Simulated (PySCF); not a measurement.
C3, SMILES [C]=C=[C] (connectivity only; charge and spin as stated), neutral, multiplicity 1. Heavy atoms are numbered as in [C:1]=[C:2]=[C:3].

Geometry optimised at PBE-D3(BJ)/def2-TZVP. The isomer is the one that the SMILES or the coordinates give; other isomers of the formula were not compared.

All values below come from M06-2X/def2-TZVPD run with PySCF.

Mulliken values depend strongly on the basis, most of all with diffuse functions as here. ESP charges are fitted to the potential on shells at 1.4 to 2.0 van der Waals radii. Atomic charges (e), one atom of each kind:

```json
[
 {"atom": "C1", "IAO": "0.10", "Mulliken": "-0.17", "meta-Löwdin": "0.10", "ESP fit": "-0.29"},
 {"atom": "C2", "IAO": "-0.21", "Mulliken": "0.34", "meta-Löwdin": "-0.19", "ESP fit": "0.58"}
]
```
